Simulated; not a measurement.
Results of a calculation; reference values are marked as such.
The polonium ion Po4+, configuration [Hg]. Level of theory: non-relativistic Kohn-Sham, LDA (Slater exchange, Perdew-Wang correlation), spin-polarised, spherical densities, point nucleus; relativity is left out, which matters for an element this heavy (a radial shooting solver on a logarithmic mesh with Libxc functionals).

Normalised radial functions P(r) = r R(r), r in bohr:

| r | 5s | 5p | 6s |
|---|---|---|---|
| 0.000805 | 0.0435 | 0.0009 | 0.0182 |
| 0.001082 | 0.0571 | 0.0015 | 0.0239 |
| 0.001455 | 0.0743 | 0.0027 | 0.0311 |
| 0.001941 | 0.0950 | 0.0047 | 0.0397 |
| 0.002609 | 0.1203 | 0.0083 | 0.0503 |
| 0.003508 | 0.1491 | 0.0145 | 0.0624 |
| 0.004717 | 0.1789 | 0.0248 | 0.0748 |
| 0.006342 | 0.2049 | 0.0419 | 0.0857 |
| 0.008526 | 0.2186 | 0.0689 | 0.0914 |
| 0.01146 | 0.2071 | 0.1095 | 0.0866 |
| 0.01529 | 0.1565 | 0.1642 | 0.0654 |
| 0.02056 | 0.0517 | 0.2333 | 0.0215 |
| 0.02764 | -0.1033 | 0.3004 | -0.0433 |
| 0.03716 | -0.2684 | 0.3310 | -0.1124 |
| 0.04996 | -0.3546 | 0.2715 | -0.1482 |
| 0.06716 | -0.2507 | 0.0773 | -0.1042 |
| 0.0903 | 0.0737 | -0.2215 | 0.0321 |
| 0.1204 | 0.4249 | -0.4491 | 0.1783 |
| 0.1619 | 0.4539 | -0.3637 | 0.1867 |
| 0.2177 | -0.0471 | 0.1213 | -0.0275 |
| 0.2927 | -0.6482 | 0.6228 | -0.2728 |
| 0.3935 | -0.5696 | 0.5349 | -0.2105 |
| 0.5291 | 0.3066 | -0.2353 | 0.1804 |
| 0.7113 | 1.1438 | -1.0315 | 0.4498 |
| 0.9487 | 1.2083 | -1.1944 | 0.2098 |
| 1.276 | 0.7025 | -0.7894 | -0.3870 |
| 1.715 | 0.2361 | -0.3178 | -0.8067 |
| 2.306 | 0.0430 | -0.0742 | -0.7473 |
| 3.1 | 0.0036 | -0.0088 | -0.3934 |
| 4.168 | 0.0001 | -0.0004 | -0.1117 |
| 5.603 | 0.0000 | 0.0000 | -0.0149 |

5s: eigenvalue -176.62 eV, 4 radial nodes at r = 0.0229, 0.0854, 0.213, 0.484 bohr, <r> = 0.901 bohr, 90 % of the charge inside 1.28 bohr. 5p: eigenvalue -139.22 eV, 3 radial nodes at r = 0.0729, 0.205, 0.490 bohr, <r> = 0.958 bohr, 90 % of the charge inside 1.37 bohr. 6s: eigenvalue -48.622 eV, 5 radial nodes at r = 0.0229, 0.0852, 0.212, 0.468, 1.06 bohr, <r> = 2.07 bohr, 90 % of the charge inside 2.93 bohr.

Time and hardware: the run behind this took 0.42 s of wall time on one thread (processor not recorded).
